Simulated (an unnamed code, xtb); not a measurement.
Molecule: CAu, net charge 0, doublet state. SMILES: [C][Au]

Atoms: Au1, C2. Bonds: Au1-C2.

Optimised bond lengths (Å) and angles (degrees) at several levels: GFN-FF with xtb; PBE0/def2-TZVP with the unnamed code; wB97X-V/def2-TZVP with the unnamed code.

```
coordinate  GFN-FF  PBE0/def2-TZVP  wB97X-V/def2-TZVP
----------  ------  --------------  -----------------
Au1-C2       1.779           1.865              1.873
```
